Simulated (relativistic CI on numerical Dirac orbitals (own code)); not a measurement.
## Cm⁶⁺: 5f valence photoemission

Computed with this model: Dirac-Coulomb-Breit CI, KLI orbitals optimised for each configuration, model QED, valence Slater integrals scaled by 0.7, multiplet model of photoemission in the sudden approximation; configurations [Rn] 5f4 → [Rn] 5f3; 300 K; Lorentzian 0.2 eV and Gaussian 0.3 eV FWHM. Energies are those of the free ion, without screening or charge transfer. The energies are binding energies and can lie tens of eV above those of solids. S is read from ⟨S²⟩ = S(S + 1).

Field parameters in Wybourne normalisation; cubic f-shell fields have B⁴₄ = √(5/14) B⁴₀ and B⁶₄ = −√(7/2) B⁶₀. The field is a parameter set, without covalency.

Computed curve for Oh, B40 = 13710, B60 = 4050 cm⁻¹, scaled to 100 at the maximum (points under 2 are left out and the grid is thinned):

```
Energy (eV)  Intensity
       87.3        2.3
       87.4        2.8
       87.5        3.5
       87.6        4.6
       87.7        6.4
       87.8        9.7
       87.9       16.7
       88.0       31.2
       88.1       55.9
       88.2       83.8
       88.3      100.0
       88.4       98.5
       88.5       84.0
       88.6       61.8
       88.7       38.8
       88.8       22.1
       88.9       13.0
       89.0        8.9
       89.1        7.3
       89.2        7.5
       89.3        9.7
       89.4       14.2
       89.5       19.2
       89.6       22.0
       89.7       22.8
       89.8       24.0
       89.9       25.7
       90.0       24.9
       90.1       20.9
       90.2       17.1
       90.3       17.0
       90.4       20.4
       90.5       23.6
       90.6       24.1
       90.7       22.1
       90.8       18.7
       90.9       14.5
       91.0       10.8
       91.1        8.9
       91.2        8.1
       91.3        7.4
       91.4        6.5
       91.5        5.6
       91.6        4.8
       91.7        3.9
       91.8        3.1
       91.9        2.3
```

The ground state has S = 1.72, and the centroid lies at 89.10 eV.
